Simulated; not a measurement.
Gas-phase electronic energies from the program, PBE0-D4/def2-TZVP geometries. CCSD(T)/CBS adds triple-zeta CCSD(T) − MP2 to the extrapolated MP2 energy (def2 sets, frozen cores). DFT in def2-TZVPP. B3LYP here is the variant with VWN-RPA as its local correlation; programs differ in this. HSE06 is defined as in plane-wave codes. One conformer a species, not always the lowest.

`[CH3][Al]1[O][CH]1[SiH3]` → `O[SiH]1C[CH2][AlH]1`  (isomerisation)

`[CH3][Al]1[O][CH]1[SiH3]`:

Z-matrix (Å, degrees):
```
C
Al 1 1.931
H 1 1.093 2 110.3
H 1 1.093 2 110.0 3 -118.6
H 1 1.091 2 112.0 3 120.9
O 2 1.706 1 141.0 3 56.3
C 2 1.887 1 169.7 3 -124.5
Si 7 1.856 2 122.4 1 -79.6
H 7 1.093 2 120.1 1 81.9
H 8 1.491 7 109.5 2 107.4
H 8 1.491 7 113.8 2 -130.9
H 8 1.493 7 109.2 2 -10.8
```

`O[SiH]1C[CH2][AlH]1`:

Z-matrix (Å, degrees):
```
Si
C 1 1.910
O 1 1.663 2 114.1
Al 1 2.437 2 74.6 3 -107.7
H 1 1.498 2 112.0 3 123.6
C 2 1.554 1 104.9 3 87.4
H 2 1.096 1 115.9 3 -39.1
H 2 1.099 1 105.5 3 -156.6
H 3 0.959 1 116.8 2 84.2
H 4 1.594 1 148.9 2 -158.7
H 6 1.093 2 114.1 1 154.2
H 6 1.099 2 109.7 1 -86.6
```

```
             level  ΔE (kJ/mol)  difference from CCSD(T)/CBS
       LDA (SPW92)        -93.4                         -7.9
            PBE-D4        -82.2                          3.3
         revPBE-D4        -82.1                          3.4
           BLYP-D4        -64.7                         20.8
         r2SCAN-D4        -75.2                         10.3
            B97M-V        -85.5                          0.0
           PBE0-D4        -95.1                         -9.6
        r2SCANh-D4        -80.5                          5.0
        r2SCAN0-D4        -88.1                         -2.6
          HSE06-D4        -94.6                         -9.1
          BHLYP-D4        -89.1                         -3.6
      CAM-B3LYP-D4        -79.2                          6.3
           ωB97X-V        -85.8                         -0.3
           ωB97M-V        -82.1                          3.4
            B2PLYP        -74.0                         11.5
            revPBE        -72.8                         12.7
            r2SCAN        -74.5                         11.0
              PBE0        -92.2                         -6.7
             B3LYP        -71.0                         14.5
           r2SCANh        -79.8                          5.7
           r2SCAN0        -87.3                         -1.8
             HSE06        -91.9                         -6.4
             BHLYP        -84.6                          0.9
         CAM-B3LYP        -76.3                          9.2
           LC-ωPBE        -89.7                         -4.2
RPA@PBE/def2-TZVPP        -77.7                          7.8
       HF/def2-SVP        -88.9                         -3.4
      MP2/def2-SVP        -73.2                         12.3
     CCSD/def2-SVP        -74.7                         10.8
  CCSD(T)/def2-SVP        -71.1                         14.4
     HF/def2-TZVPP        -91.8                         -6.3
    MP2/def2-TZVPP        -83.1                          2.4
   CCSD/def2-TZVPP        -87.3                         -1.8
CCSD(T)/def2-TZVPP        -83.9                          1.6
     HF/def2-QZVPP        -90.8                         -5.3
    MP2/def2-QZVPP        -83.6                          1.9
SCS-MP2/def2-QZVPP        -79.9                          5.6
      HF/CBS(def2)        -90.7                         -5.2
     MP2/CBS(def2)        -84.6                          0.9
    CCSD/CBS(def2)        -88.9                         -3.4
       CCSD(T)/CBS        -85.5                            0
```

Largest T1 diagnostic among the species: 0.015.

From BLYP to BHLYP (50 % exact exchange), in def2-TZVPP and without D4, ΔE moves by −27.4 kJ/mol. At CCSD(T), def2-SVP lies +14.4 kJ/mol from the extrapolated value and def2-TZVPP +1.6 kJ/mol. In def2-TZVPP, CCSD(T) changes the Hartree–Fock value by +7.9 kJ/mol (the triples alone add +3.4 kJ/mol) and MP2 changes it by +8.7 kJ/mol.

CCSD(T)/CBS has its own doubt, a few kJ/mol and more with outer-core shells, so smaller differences from it don't rank the levels.

Wall times of runs on species here (12 atoms): BLYP-D4/def2-TZVPP single point (2 runs), 2.3 to 2.6 s each; BHLYP-D4/def2-TZVPP single point (2 runs), 3.7 to 4 s each; CCSD(T)/def2-SVP single point (2 runs), 5.5 s each; B3LYP-D4/def2-TZVPP single point (2 runs), 6 to 8 s each; wB97M-V/def2-TZVPP single point (2 runs), 14 to 17 s each; PBE0-D4/def2-TZVP vibrational analysis (2 runs), 3 to 3.5 min each. They ran on 4 threads of Arm Neoverse V1 (where recorded). Some hosts were shared with other jobs. The program was a development build.
